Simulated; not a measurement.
One change: `CBSCN` becomes `CBS[SiH2]C`.

PBE0-D4/def2-TZVP geometries, multiplicity 1. Each molecule was computed in one conformer, which needn't be the lowest.

```
                                        property  `CBSCN`
            HOMO–LUMO gap (PBE0/def2-TZVPP) / eV     6.32
               HOMO energy (PBE/def2-TZVPP) / eV    -5.73
         HOMO–LUMO gap (ωB97M-V/def2-TZVPP) / eV    10.49
               LUMO energy (PBE/def2-TZVPP) / eV    -1.63
  size of the dipole moment (PBE/def2-TZVPP) / D     0.65
size of the dipole moment (B3LYP/def2-TZVPP) / D     0.61
```

Problem. What does the change do to each property? (Estimate.)

Solution. Computed: 
| property | `CBS[SiH2]C` | shift |
| --- | --- | --- |
| HOMO–LUMO gap (PBE0/def2-TZVPP) / eV | 6.86 | 0.54 |
| HOMO energy (PBE/def2-TZVPP) / eV | -6.68 | -0.95 |
| HOMO–LUMO gap (ωB97M-V/def2-TZVPP) / eV | 10.95 | 0.46 |
| LUMO energy (PBE/def2-TZVPP) / eV | -1.87 | -0.24 |
| size of the dipole moment (PBE/def2-TZVPP) / D | 1.19 | 0.54 |
| size of the dipole moment (B3LYP/def2-TZVPP) / D | 1.22 | 0.61 |

With PBE0 the HOMO falls by 0.76 eV and the LUMO falls by 0.23 eV, so the gap widens by about 0.53 eV. PBE moves the HOMO by -0.95 eV and ωB97M-V by -0.68 eV. Dipoles are sizes alone; their direction can turn.

B3LYP here is the variant with VWN-RPA as its local correlation; programs differ in this.

Positive LUMOs are unbound, so they and the gaps depend on the basis.

Wall-clock times of runs on species here (13 to 14 atoms): PBE0-D4/def2-TZVPP single point (2 runs), 2.5 to 3.8 s each; wB97M-V/def2-TZVPP single point (2 runs), 9.5 to 14 s each; B97M-V/def2-TZVPP single point, 15 s; PBE0-D4/def2-TZVP relaxation (2 runs), 25 to 41 s each; PBE0-D4/def2-TZVP vibrational analysis, 4.5 min. They ran on 4 threads of Arm Neoverse V2 (where recorded). Some hosts were shared with other jobs. The program was a development build.
